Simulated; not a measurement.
`C[Si]1([SiH3])CC1` → `C[SiH]1C[SiH2]C1`  (isomerisation)

Isolated molecules relaxed with PBE0-D4/def2-TZVP; ΔE leaves out vibrations. CBS: MP2 limit from def2 TZ/QZ plus the TZ coupled-cluster correction, frozen cores. Functionals use def2-TZVPP. B3LYP here is the variant with VWN-RPA as its local correlation; programs differ in this.

`C[Si]1([SiH3])CC1`:

Z-matrix (Å, degrees):
```
C
Si 1 1.869
H 1 1.092 2 111.2
H 1 1.092 2 111.2 3 120.6
H 1 1.092 2 109.7 3 -119.7
Si 2 2.319 1 118.9 3 -60.5
C 2 1.857 1 118.4 3 147.5
C 2 1.857 1 118.4 3 91.4
H 6 1.489 2 111.9 1 60.5
H 6 1.489 2 111.8 1 -60.4
H 6 1.488 2 108.2 1 -180.0
H 7 1.085 2 120.0 1 148.1
H 7 1.086 2 118.4 1 3.5
H 8 1.085 2 120.0 1 -148.1
H 8 1.086 2 118.4 1 -3.5
```

`C[SiH]1C[SiH2]C1`:

Z-matrix (Å, degrees):
```
Si
C 1 1.895
Si 1 2.602 2 46.5
C 1 1.868 2 116.7 3 -135.3
C 1 1.895 2 91.2 3 -14.3
H 1 1.491 2 110.5 3 98.1
H 2 1.089 1 118.7 3 -120.9
H 2 1.094 1 111.5 3 111.7
H 3 1.490 1 139.4 2 -80.0
H 3 1.489 1 112.1 2 100.0
H 4 1.093 1 110.8 2 173.1
H 4 1.093 1 110.8 2 -66.9
H 4 1.093 1 110.8 2 53.1
H 5 1.094 1 111.5 2 -97.3
H 5 1.089 1 118.7 2 135.3
```

```tsv
level	ΔE (kcal/mol)	difference from CCSD(T)/CBS
PBE-D4	-27.8	4.5
r2SCAN-D4	-30.6	1.7
PBE0-D4	-30.2	2.1
B3LYP-D4	-30.3	2.0
ωB97X-V	-31.6	0.7
ωB97M-V	-33.4	-1.1
B2PLYP	-31.0	1.3
PBE	-27.2	5.1
r2SCAN	-30.5	1.8
PBE0	-29.8	2.5
B3LYP	-29.2	3.1
HF/def2-TZVPP	-33.4	-1.1
MP2/def2-TZVPP	-33.2	-0.9
SCS-MP2/def2-TZVPP	-32.5	-0.2
CCSD/def2-TZVPP	-31.9	0.4
CCSD(T)/def2-TZVPP	-31.3	1.0
HF/def2-QZVPP	-33.5	-1.2
MP2/def2-QZVPP	-33.8	-1.5
SCS-MP2/def2-QZVPP	-33.2	-0.9
HF/CBS(def2)	-33.5	-1.2
MP2/CBS(def2)	-34.2	-1.9
CCSD/CBS(def2)	-32.8	-0.5
CCSD(T)/CBS	-32.3	0
```

Largest T1 diagnostic among the species: 0.011.

The D4 term adds −1.1 kcal/mol with B3LYP and −0.5 kcal/mol with PBE0; it sums over pairs of atoms, weighted by their polarisabilities, and B3LYP, whose exchange is more repulsive, gets the larger term. From PBE to PBE0 (25 % exact exchange), in def2-TZVPP and without D4, ΔE moves by −2.6 kcal/mol.

CCSD(T)/CBS has its own doubt, a few kJ/mol and more with outer-core shells, so smaller differences from it don't rank the levels.

Wall times of runs on species here (15 atoms): PBE-D4/def2-TZVPP single point (2 runs), 2.8 to 3 s each; r2SCAN-D4/def2-TZVPP single point (2 runs), 4.6 to 5.5 s each; B97M-V/def2-TZVPP single point, 8 s; wB97M-V/def2-TZVPP single point (2 runs), 12 to 13 s each; MP2/def2-QZVPP single point (2 runs), 30 to 32 s each; CCSD(T)/def2-TZVPP single point (2 runs), 9.4 to 9.5 min each. They ran on 4 threads of AMD EPYC 7B13 or AMD EPYC 7R13. The hosts were shared, so the times are rough. The program was a development build.
